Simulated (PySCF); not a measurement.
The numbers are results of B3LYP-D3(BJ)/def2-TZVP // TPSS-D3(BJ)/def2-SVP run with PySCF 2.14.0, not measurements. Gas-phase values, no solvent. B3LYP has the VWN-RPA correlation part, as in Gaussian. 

Reference species: [Cu(CO)(CH3)] (neutral, multiplicity 1).

- HOMO–LUMO gap = 3.94 eV
- charge on the central atom (Mulliken) = -0.05 e
- coordination number = 2
- HOMO = -6.45 eV

Changed species: [Cu(NH3)(CN)] (L = NH3, X = CN; the reference has L = CO, X = CH3).

Question: What does the change do to the HOMO–LUMO gap, charge on the central atom (Mulliken), coordination number and HOMO?

Answer: the HOMO–LUMO gap increases by 1.65 eV, to 5.59 eV; the charge on the central atom (Mulliken) rises by 0.11 e, to 0.06 e; the coordination number is nearly the same; the HOMO drops by 0.56 eV, to -7.01 eV.
